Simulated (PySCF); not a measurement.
Structure elucidation problem

An unknown has the formula C₂H₂BBr. Its calculated NMR data are:

1H NMR (300 MHz, computed): δ 6.74 (br, 1H), 4.81 (s, 1H).

13C{1H} NMR (computed): δ 130.6 (CH), 94.9 (C).

[PySCF: J couplings at B3LYP/pcJ-1 (pcSseg-1 on Br); PBE0-D3(BJ)/def2-SVP structure; shieldings: GIAO PBE0/pcSseg-1; non-relativistic; one conformer; no solvent model]

Referencing at the same level of theory: 1H and 13C against TMS.

Question: What is the structure?

Answer: 
1. 2 carbon signals for 2 carbons: no two carbons are equivalent.
2. Carbon types of the structure: 1 × C, 1 × CH, leaving 1 H on heteroatoms.
3. δC 130.6: terminal alkyne carbon.
4. δC 94.9: alkyne carbon; the triple bond shields along its axis, which puts it between sp3 and sp2 carbons.
5. δH 6.74: hydrogen on a boron bonded to C, Br.
6. δH 4.81: hydrogen on a terminal alkyne carbon.

The compound is `InChI=1S/C2H2BBr/c1-2-3-4/h1,3H`.

Relativistic effects, spin–orbit coupling among them, are left out; they matter for Br and for the light atoms bonded to it. Hydrogens on boron are broadened and split by 11B (spin 3/2, 80 %) and 10B (spin 3). A carbon bonded to boron is broadened by the quadrupolar boron nucleus and is often missing from a measured spectrum. Shifts are as computed. Against solution values, carbons near 30 ppm lie about +2 ppm off and those near 130 ppm about +5 ppm. Of 1211 compounds with measured shifts, 218 miss one by over three times the rms of a fit or turn the order of signals round; such compounds aren't used in these exercises.

Of two timed runs behind this (inputs of 6 atoms), the shorter needed 14 s of wall time and the longer 22 s, on one thread of Arm Neoverse N1. Among them: PBE0/pcSseg-1 NMR shielding, 14 s. The hosts were shared with other jobs, which can slow a run.
